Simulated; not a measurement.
Reactions of AlFH7NSi2, SMILES `[NH2][AlH][SiH](F)[SiH3]`.

Program: an electronic-structure code. Geometries: PBE0-D4/def2-TZVP. ΔE: electronic, gas phase. CCSD(T)/CBS is the MP2 limit (def2-TZVPP, def2-QZVPP) plus CCSD(T) − MP2 in def2-TZVPP, frozen cores. This one scheme is used for every species. For Ga, Se outer-core shells are correlated without core-valence functions, which leaves a few kJ/mol of doubt a bond. Scalar relativity is left out up to krypton. Each species was taken in one conformer, which may not be the lowest.

Q: Order these by ΔE at CCSD(T)/CBS, lowest first. (Estimate.)
A. `[NH2][AlH][SiH](F)[SiH3]` + `C=N` → `C=[N][AlH][NH2]` + `F[SiH2][SiH3]`
B. `[NH2][AlH][SiH](F)[SiH3]` → `F[SiH2][AlH][NH][SiH3]`
C. `[NH2][AlH][SiH](F)[SiH3]` + `CC(F)[SiH3]` → `C[CH]([SiH3])[AlH][NH2]` + `F[SiH](F)[SiH3]`
D. `[NH2][AlH][SiH](F)[SiH3]` + `BSC=O` → `B[S][AlH][NH2]` + `O=C[SiH](F)[SiH3]`
E. `[NH2][AlH][SiH](F)[SiH3]` + H₂O → `[NH2][AlH][OH]` + `F[SiH2][SiH3]`
F. `[NH2][AlH][SiH](F)[SiH3]` + `ClCC=[Se]` → `[NH2][AlH][CH2]C=[Se]` + `F[SiH]([SiH3])Cl`
G. `[NH2][AlH][SiH](F)[SiH3]` + CH₃OH → `CO[SiH](F)[SiH3]` + `[NH2][AlH2]`
H. `[NH2][AlH][SiH](F)[SiH3]` + `C[SiH2][GaH2]` → `C[SiH2][SiH](F)[SiH3]` + `[NH2][AlH][GaH2]`

A: C (-58.0 kcal/mol), F (-46.5 kcal/mol), E (-31.7 kcal/mol), G (-26.3 kcal/mol), D (-20.7 kcal/mol), A (-15.3 kcal/mol), B (-11.8 kcal/mol), H (-1.2 kcal/mol).

Largest T1 diagnostic: 0.018, for `BSC=O`.

Wall-clock times of runs on species here (3 to 15 atoms): PBE0-D4/def2-TZVPP single point (22 runs), 0.2 to 8 s each on 2 to 4 threads, plus one NVIDIA H100 GPU for one of the runs; PBE0-D4/def2-TZVP vibrational analysis (17 runs), 0.8 s to 6.6 min each on 2 to 4 threads. They ran on various AMD EPYC, Arm Neoverse and Intel Xeon processors (where recorded). Some hosts and some GPUs were shared, so the times are rough. The program was a development build.
